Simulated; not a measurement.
Cost and result for the atomization energy of CH6AlBrSi, SMILES `[SiH3][CH2][AlH][Br]` (10 atoms, 9 bonds).

```xyz
10

Si   -1.314   -0.410    0.511
C     0.512   -0.613    0.165
Al    1.267    0.808   -0.910
Br    1.840    2.731    0.132
H    -2.065   -0.276   -0.769
H    -1.877   -1.570    1.254
H    -1.551    0.823    1.309
H     0.662   -1.569   -0.351
H     1.034   -0.656    1.127
H     1.492    0.732   -2.468
```

Total charge 0; spin multiplicity 1. Correlated methods include outer-core shells of Br, which these sets cover unevenly. Scalar relativity is left out up to krypton. The structure was optimised at the PBE0-D4/def2-TZVP level. It is one conformer, not always the lowest. Program: an electronic-structure code. All runs use 4 threads of an Arm Neoverse V1 on a shared host. Times are those of one run each, without the atoms' runs, and a repeat can differ threefold. Electronic energies, without spin–orbit coupling; frozen cores. CCSD(T)/CBS adds CCSD(T) − MP2 in def2-TZVPP to the MP2 limit, and its time is that of the two runs behind it. T1 = 0.009. With those shells the extrapolation isn't a true limit. B3LYP takes the VWN-RPA correlation (the form of Gaussian; ORCA's B3LYP/G).

CCSD(T)/CBS is a level of theory with its own doubt, some kJ/mol a heavy atom from the limit and from the frozen cores, so smaller differences don't rank the functionals.

```
                             level  functions  wall time  atomization (kJ/mol)  difference from CCSD(T)/CBS  per bond
   PBE-D4/def2-TZVPP (with forces)        247      2.8 s                3132.4                        -32.5      -3.6
                PBE0-D4/def2-TZVPP        247      3.6 s                3127.3                        -37.6      -4.2
r2SCAN-D4/def2-TZVPP (with forces)        247        6 s                3163.0                         -1.9      -0.2
 B3LYP-D4/def2-TZVPP (with forces)        247        6 s                3135.3                        -29.6      -3.3
                 B2PLYP/def2-TZVPP        247      6.5 s                3104.9                        -60.0      -6.7
                ωB97X-V/def2-TZVPP        247      9.5 s                3167.3                          2.4       0.3
  ωB97M-V/def2-TZVPP (with forces)        247       14 s                3153.6                        -11.3      -1.3
                    MP2/def2-QZVPP        466       24 s                3145.1                        -19.8      -2.2
                CCSD(T)/def2-TZVPP        247    2.7 min                3083.6                        -81.3      -9.0
                 CCSD(T)/CBS(def2)          –    3.1 min                3164.9                          0.0       0.0
```

In def2-TZVPP, CCSD(T) changes the Hartree–Fock value by +650.7 kJ/mol (the triples alone add +32.6 kJ/mol) and MP2 changes it by +664.3 kJ/mol; breaking electron pairs costs correlation energy, which Hartree–Fock lacks. The D4 term adds +36.0 kJ/mol with B3LYP and +19.1 kJ/mol with PBE0; it sums over pairs of atoms, weighted by their polarisabilities, and B3LYP, whose exchange is more repulsive, gets the larger term.
